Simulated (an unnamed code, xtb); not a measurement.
One start relaxed at several levels (xtb for GFN2-xTB, else the unnamed code in def2-TZVP with def2 ECPs; the unnamed code runs restricted): [WO2F]+, start shape: T-shaped, trans F/O.

```xyz
4

W      0.0159    -0.3871     0.3122
F      0.6709     1.0012     1.7736
O     -0.5978    -1.6880    -1.0570
O     -0.0889     1.0738    -1.0288
```
Charge +1, spin multiplicity 1.

Bonds are judged by distance (1.2 times the sum of covalent radii, 1.32 for bridging hydrogen, 1.5 where pieces are held stiffly; atoms across a flat four-ring of two O, N, S or halogen bridges, and doubly bridged s-block atoms, are not joined).

| level | first stationary point | lowering from it (kcal/mol) | final structure | point group | F–W bonds (Å) | O–W bonds (Å) | lowest mode (cm⁻¹) | rough cost (core-s, shared machine) |
|---|---|---|---|---|---|---|---|---|
| GFN2-xTB | minimum | 0.0 | same bonds, pyramidal, angles summing to 325° | Cs | 1.827 | 1.741 | 157 | - |
| PBE0-D3(BJ) | minimum | 0.0 | same bonds, pyramidal, angles summing to 315° | Cs | 1.807 | 1.667 | 252 | 100 |

The run left the plane of its flat start without a push: numerical noise or an electronic solution of lower symmetry broke it. Spin–orbit coupling is left out, which matters for heavy atoms.
